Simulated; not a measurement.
`C=C[O][SnH3]` + `O=C[SiH2]Cl` → `Cl[SiH2][SnH3]` + `C=COC=O`  (formal exchange of groups at the Sn–O bond)

Calculated with an electronic-structure code (gas phase, PBE0-D4/def2-TZVP geometries, no zero-point term in ΔE). CCSD(T)/CBS is the MP2 limit (def2-TZVPP, def2-QZVPP) plus CCSD(T) − MP2 in def2-TZVPP, frozen cores. Elements past krypton have def2 core potentials. For Sn outer-core shells are correlated without core-valence functions, which leaves a few kJ/mol of doubt a bond. One conformer a species, not always the lowest.

`C=C[O][SnH3]`:

Z-matrix (Å, degrees):
```
Sn
O 1 1.991
H 1 1.702 2 107.7
H 1 1.702 2 107.6 3 121.5
H 1 1.697 2 100.8 3 -119.2
C 2 1.336 1 122.2 3 -60.8
C 6 1.332 2 128.3 1 0.1
H 6 1.090 2 111.6 1 -179.9
H 7 1.081 6 119.8 2 180.0
H 7 1.086 6 123.0 2 -0.0
```

`O=C[SiH2]Cl`:

Cartesian coordinates in Å:
```
O -0.041 -0.951 -1.848
C 0.012 -0.975 -0.645
Si -0.013 0.687 0.322
Cl 0.075 0.297 2.335
H 0.074 -1.946 -0.102
H 1.166 1.488 -0.076
H -1.273 1.400 0.013
```

`Cl[SiH2][SnH3]`:

```xyz
8

Cl    2.653    0.558    0.040
Si    0.697    0.958   -0.486
Sn   -0.822   -0.893    0.428
H     0.344    2.286    0.076
H     0.638    1.036   -1.967
H    -0.688   -0.971    2.126
H    -2.449   -0.576    0.019
H    -0.372   -2.398   -0.236
```

`C=COC=O`:

Z-matrix (Å, degrees):
```
C
C 1 1.323
H 1 1.077 2 123.9
H 1 1.083 2 116.9 3 180.0
O 2 1.377 1 129.4 3 0.0
H 2 1.083 1 122.4 3 -180.0
C 5 1.342 2 123.6 1 -0.2
O 7 1.192 5 127.4 2 -0.0
H 7 1.099 5 107.7 2 180.0
```

| species | MP2/def2-QZVPP energy (Eh) |
| --- | --- |
| `C=C[O][SnH3]` | -368.62580 |
| `O=C[SiH2]Cl` | -863.78538 |
| `Cl[SiH2][SnH3]` | -965.66666 |
| `C=COC=O` | -266.75750 |

(1) Work out ΔE.

Largest T1 diagnostic among the species: 0.015.

Results:

(1) ΔE = (-965.66666) + (-266.75750) − (-368.62580) − (-863.78538) = -0.01298 Eh = -0.35 eV. CCSD(T)/CBS gives -0.35 eV.

From PBE to PBE0 (25 % exact exchange), in def2-TZVPP and without D4, ΔE moves by −0.03 eV.

Wall times of runs on species here (7 to 10 atoms): PBE0-D4/def2-TZVPP single point (4 runs), 0.8 to 3.8 s each on 2 to 4 threads; MP2/def2-QZVPP single point (4 runs), 6 to 25 s each on 2 to 4 threads; PBE0-D4/def2-TZVP relaxation (4 runs), 9 to 28 s each on 2 to 4 threads; CCSD(T)/def2-TZVPP single point (4 runs), 38 s to 2 min each on 2 to 4 threads; PBE0-D4/def2-TZVP vibrational analysis (3 runs), 84 s to 2.3 min each on 2 threads. They ran on various AMD EPYC and Arm Neoverse processors. The hosts were shared, and the program was a development build.
